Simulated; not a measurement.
Reactions of `B[CH2][GeH2][CH3]`.

Calculated with an electronic-structure code (gas phase, PBE0-D4/def2-TZVP geometries, no zero-point term in ΔE). CCSD(T)/CBS is the MP2 limit (def2-TZVPP, def2-QZVPP) plus CCSD(T) − MP2 in def2-TZVPP, frozen cores. This one scheme is used for every species. DFT in def2-TZVPP. def2 core potentials past Kr. For Ga, Ge, Se, Sn outer-core shells are correlated without core-valence functions, which leaves a few kJ/mol of doubt a bond. Scalar relativity is left out up to krypton. One conformer a species, not always the lowest.

| reaction | CCSD(T)/CBS(def2) (kJ/mol) |
| --- | --- |
| `B[CH2][GeH2][CH3]` + `C#COC(C)O` → `C#C[O][GeH2][CH3]` + `BCC(C)O` | -41 |
| `B[CH2][GeH2][CH3]` + `[SiH3]P` → `[CH3][GeH2][SiH2]P` + `BC` | -10 |
| `B[CH2][GeH2][CH3]` + orthosilicic acid → `CO[Si](O)(O)O` + `B[CH2][GeH3]` | 99 |
| `B[CH2][GeH2][CH3]` + `OCF` → `BOCF` + `[CH3][GeH2][CH3]` | -110 |
| `B[CH2][GeH2][CH3]` + HCl → `B[CH2][GeH2][Cl]` + CH₄ | ? |
| `B[CH2][GeH2][CH3]` + `[SH][GaH][Cl]` → `B[S][GaH][Cl]` + `[CH3][GeH2][CH3]` | ? |
| `B[CH2][GeH2][CH3]` + `C#CO` → `C#C[O][GeH2][CH3]` + `BC` | -42 |
| `B[CH2][GeH2][CH3]` + H₂ → `B[CH2][GeH3]` + CH₄ | ? |
| `B[CH2][GeH2][CH3]` + `[OH][Sn]([OH])([F])[F]` → `C[O][Sn]([OH])([F])[F]` + `B[CH2][GeH3]` | 95 |
| `B[CH2][GeH2][CH3]` + H₂Se → `B[CH2][GeH2][SeH]` + CH₄ | -76 |

Q: Fill in the missing values. (An estimate is asked.)

A: the program gave: `B[CH2][GeH2][CH3]` + HCl → `B[CH2][GeH2][Cl]` + CH₄: -88.8 kJ/mol; `B[CH2][GeH2][CH3]` + `[SH][GaH][Cl]` → `B[S][GaH][Cl]` + `[CH3][GeH2][CH3]`: -61.8 kJ/mol; `B[CH2][GeH2][CH3]` + H₂ → `B[CH2][GeH3]` + CH₄: -33.9 kJ/mol.

Largest T1 diagnostic: 0.015, for `[OH][Sn]([OH])([F])[F]`.

Wall times of runs on species here (2 to 14 atoms): PBE0-D4/def2-TZVPP single point (24 runs), 0.05 to 23 s each on 2 to 4 threads; PBE0-D4/def2-TZVP vibrational analysis (20 runs), 0.15 s to 11 min each on 2 to 4 threads, plus one NVIDIA H100 GPU for one of the runs. They ran on various AMD EPYC, Arm Neoverse and Intel Xeon processors (where recorded). Some hosts and some GPUs were shared, and the program was a development build.
